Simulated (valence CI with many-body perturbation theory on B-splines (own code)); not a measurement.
Ladder of approximations for Fr⁵³⁺

Calculated by configuration interaction combined with many-body perturbation theory (CI+MBPT): six valence electrons over a frozen Dirac-Fock core [Ar] 3d10, a basis of 9 s, 9 p, 8 d, 6 f, 3 g, 1 h functions for each j, with the one-electron correlation potential Σ1 (screened to all orders), the two-electron term Σ2, the three-electron term Σ3, Breit, model QED; selected single and double excitations, second order for the rest, scaled by the run's own slope (own B-spline code, finite nucleus).

No measured spectrum was set against this ion. As an estimate, large intervals hold to a few tenths of a per cent, small ones and those within an open d or f shell to about a per cent. Among the levels kept, up to 620 cm⁻¹ of a level comes from second order outside the variational space, and about a tenth of that is noise between levels of different J, which matters for small intervals.

Each rung adds one term. CI alone is the Dirac-Coulomb CI over the frozen core; QED comes last and gives the full result, which names the levels. Energies are above (4s^2 4p1/2^2 4p3/2^2) J=2 on the same rung, in eV.

Levels are named by their leading jj configuration (3d3/2^4 stands for four electrons in 3d with j = 3/2), which in mixed levels can hold well under half, so a name can repeat and another be missing. Letters in brackets count levels of one name in rising energy.

```tsv
Level	CI alone	Σ1	Σ2	Σ3	Breit	QED	Full
(4s^2 4p1/2^2 4p3/2^2) J=0	11.34	+0.001	-0.123	-0.043	+0.086	-0.006	11.26
(4s^2 4p1/2^2 4p3/2 4d3/2) J=2	202.29	-0.307	-0.269	+0.061	-0.449	-0.536	200.79
(4s^2 4p1/2^2 4p3/2 4d3/2) J=0	206.00	-0.306	-0.305	+0.059	-0.330	-0.539	204.58
(4s^2 4p1/2^2 4p3/2 4d3/2) J=1	206.99	-0.304	-0.371	+0.051	-0.432	-0.543	205.39
(4s^2 4p1/2^2 4p3/2 4d3/2) J=3	207.58	-0.305	-0.298	+0.040	-0.549	-0.533	205.93
(4s^2 4p1/2 4p3/2^3) J=1	224.63	+0.402	+0.414	+0.014	-2.396	+0.161	223.22
(4s^2 4p1/2 4p3/2^3) J=2	230.29	+0.402	+0.322	-0.009	-2.458	+0.164	228.71
(4s^2 4p1/2^2 4p3/2 4d5/2) J=4	252.10	-0.150	-0.316	+0.065	-1.425	-0.418	249.86
(4s^2 4p1/2^2 4p3/2 4d5/2) J=2	256.90	-0.144	-0.528	+0.058	-1.350	-0.444	254.49
(4s^2 4p1/2^2 4p3/2 4d5/2) J=3	270.78	-0.149	-1.080	-0.017	-1.391	-0.423	267.72
(4s^2 4p1/2^2 4p3/2 4d5/2) J=1	275.48	-0.145	-0.908	-0.044	-1.264	-0.426	272.69
(4s 4p1/2^2 4p3/2^3) J=2	364.81	+0.234	-0.040	+0.076	-0.704	-2.015	362.36
(4s 4p1/2^2 4p3/2^3) J=1	380.95	+0.229	-0.400	+0.053	-0.808	-1.940	378.08
(4s^2 4p1/2^2 4d3/2^2) J=2	408.55	-0.612	-0.581	+0.113	-0.903	-1.078	405.49
(4s^2 4p1/2^2 4d3/2^2) J=0	420.22	-0.607	-0.722	+0.063	-0.773	-1.078	417.10
(4s^2 4p1/2 4p3/2^2 4d3/2) J=2 [a]	421.18	+0.094	+0.154	+0.109	-2.901	-0.365	418.27
(4s^2 4p1/2 4p3/2^2 4d3/2) J=1 [a]	421.28	+0.096	+0.095	+0.107	-2.828	-0.399	418.35
(4s^2 4p1/2 4p3/2^2 4d3/2) J=0	422.02	+0.095	+0.152	+0.110	-2.905	-0.380	419.09
(4s^2 4p1/2 4p3/2^2 4d3/2) J=3 [a]	426.29	+0.096	+0.098	+0.086	-3.028	-0.361	423.18
```

The middle columns are the shifts that each term adds.

(1) How does the ionisation energy move along the ladder, and which term matters most?

Results:

(1) CI alone 3192.9, + Σ1 3194.5, + Σ2 3195.1, + Σ3 3194.5, + Breit 3191.8, + QED 3191.5 eV. The largest step is Breit, -2.7 eV. NIST lists 3190 ± 5 eV (theoretical).

Timing: the calculation behind this needed 14 min of wall time on one thread of Intel Xeon at 2.3 GHz. The host was shared with other jobs, which can slow a run.
